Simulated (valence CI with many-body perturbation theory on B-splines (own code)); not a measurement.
**Missing levels of Md LXXXVI**

Computed by configuration interaction combined with many-body perturbation theory (CI+MBPT): six valence electrons over a frozen Dirac-Fock core [Ne], a basis of 9 s, 9 p, 8 d, 6 f, 3 g, 1 h functions for each j, with the one-electron correlation potential Σ1, the two-electron term Σ2, the three-electron term Σ3, Breit, model QED; selected CI, second order for the rest, scaled by the run's own slope (own B-spline code, finite nucleus).

The last digits are not significant, and no measured levels were compared; by estimate large intervals hold to a few tenths of a per cent, small ones and those within an open d or f shell to about a per cent. Among the levels kept, up to 1400 cm⁻¹ of a level comes from second order outside the variational space, and about a tenth of that is noise between levels of different J, which matters for small intervals.

| Level | E (× 10³ cm⁻¹) |
| --- | --- |
| (3s^2 3p1/2^2 3p3/2^2) J=2 | 0.00 |
| (3s^2 3p1/2^2 3p3/2^2) J=0 | ? |
| (3s^2 3p1/2^2 3p3/2 3d3/2) J=2 | 2849.5 |
| (3s^2 3p1/2^2 3p3/2 3d3/2) J=3 | ? |
| (3s^2 3p1/2^2 3p3/2 3d3/2) J=1 | 2961.1 |
| (3s^2 3p1/2^2 3p3/2 3d3/2) J=0 | 2965.0 |
| (3s^2 3p1/2^2 3p3/2 3d5/2) J=4 | ? |
| (3s^2 3p1/2^2 3p3/2 3d5/2) J=2 | ? |
| (3s^2 3p1/2^2 3d3/2^2) J=2 | 5824.8 |
| (3s^2 3p1/2^2 3p3/2 3d5/2) J=3 | 5917.9 |
| (3s^2 3p1/2^2 3p3/2 3d5/2) J=1 | 6064.1 |
| (3s^2 3p1/2^2 3d3/2^2) J=0 | 6140.3 |
| (3s^2 3p1/2^2 3d3/2 3d5/2) J=3 | 8650.3 |
| (3s^2 3p1/2^2 3d3/2 3d5/2) J=2 | 8780.2 |
| (3s^2 3p1/2^2 3d3/2 3d5/2) J=4 | 8822.4 |
| (3s^2 3p1/2^2 3d3/2 3d5/2) J=1 | ? |
| (3s^2 3p1/2^2 3d5/2^2) J=4 | 11573 |
| (3s^2 3p1/2^2 3d5/2^2) J=2 | 11696 |
| (3s^2 3p1/2^2 3d5/2^2) J=0 | ? |
| (3s^2 3p1/2 3p3/2^3) J=1 | 13423 |

Levels are named by their leading jj configuration (3d3/2^4 stands for four electrons in 3d with j = 3/2), which in mixed levels can hold well under half, so a name can repeat and another be missing.

Problem. The levels stand in rising order. What does the calculation give for the missing energies?

Solution. (3s^2 3p1/2^2 3p3/2^2) J=0 240.90; (3s^2 3p1/2^2 3p3/2 3d3/2) J=3 2956.1; (3s^2 3p1/2^2 3p3/2 3d5/2) J=4 5602.4; (3s^2 3p1/2^2 3p3/2 3d5/2) J=2 5714.8; (3s^2 3p1/2^2 3d3/2 3d5/2) J=1 8855.0; (3s^2 3p1/2^2 3d5/2^2) J=0 12007.

The calculation behind this needed 7.6 min on one thread of Intel Xeon at 2.3 GHz. The host was shared with other jobs, which can slow a run.
